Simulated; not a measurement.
Reactions of C$_{2}$H$_{9}$BGe, SMILES `C[B](C)[GeH3]`.

Gas-phase electronic energies from the program, PBE0-D4/def2-TZVP geometries. CCSD(T)/CBS adds triple-zeta CCSD(T) − MP2 to the extrapolated MP2 energy (def2 sets, frozen cores). This one scheme is used for every species. DFT in def2-TZVPP. B3LYP here is the variant with VWN-RPA as its local correlation; programs differ in this. For Ge, Se outer-core shells are correlated without core-valence functions, which leaves a few kJ/mol of doubt a bond. Scalar relativity is left out up to krypton. One conformer a species, not always the lowest.

| reaction | ωB97M-V (kcal/mol) | B3LYP-D4 (kcal/mol) | CCSD(T)/CBS(def2) (kcal/mol) |
| --- | --- | --- | --- |
| `C[B](C)[GeH3]` + `NC(O)(F)C=S` → `N[C](O)(F)[GeH3]` + `CB(C)C=S` | -1.6 | -2.7 | -1.3 |
| `C[B](C)[GeH3]` + `C=C=N` → `C=C=NB(C)C` + GeH₄ | -30.1 | -32.1 | -29.2 |
| `C[B](C)[GeH3]` + `CCCCCCC` → `C[BH][GeH3]` + `CCCCCCCC` | 13.0 | 13.3 | 12.7 |
| `C[B](C)[GeH3]` + dichlorosilane → `Cl[SiH](Cl)[GeH3]` + `CBC` | -5.3 | -5.9 | -4.6 |
| `C[B](C)[GeH3]` + `Cl[SiH]1[CH2][AlH]1` → `C[B](Cl)[GeH3]` + `C[SiH]1[CH2][AlH]1` | 1.7 | 1.9 | 1.6 |
| `C[B](C)[GeH3]` + `C[SiH](O)[SiH3]` → `CO[SiH](C)[SiH3]` + `C[BH][GeH3]` | 25.1 | 23.8 | 25.5 |
| `C[B](C)[GeH3]` + `N=C[SeH]` → `C[Se]C=N` + `C[BH][GeH3]` | 12.7 | 12.3 | 12.1 |
| `C[B](C)[GeH3]` + `CSC=O` → `CB(C)C=O` + `C[S][GeH3]` | -6.5 | -5.3 | -5.9 |
| `C[B](C)[GeH3]` + H₂S → `CB(C)S` + GeH₄ | -24.5 | -24.3 | -23.5 |
| `C[B](C)[GeH3]` + `O=CO` → `CB(C)OC=O` + GeH₄ | -29.2 | -28.8 | -27.8 |

Largest T1 diagnostic: 0.016, for `O=CO`.

Wall times of runs on species here (3 to 26 atoms): PBE0-D4/def2-TZVPP single point (27 runs), 0.25 to 8 s each on 2 to 6 threads, plus one NVIDIA H100 GPU for 3 of the runs; PBE0-D4/def2-TZVP vibrational analysis (20 runs), 2.9 s to 4.7 min each on 2 to 4 threads. They ran on various AMD EPYC, Arm Neoverse and Intel Xeon processors (where recorded). Some hosts and some GPUs were shared, and the program was a development build.
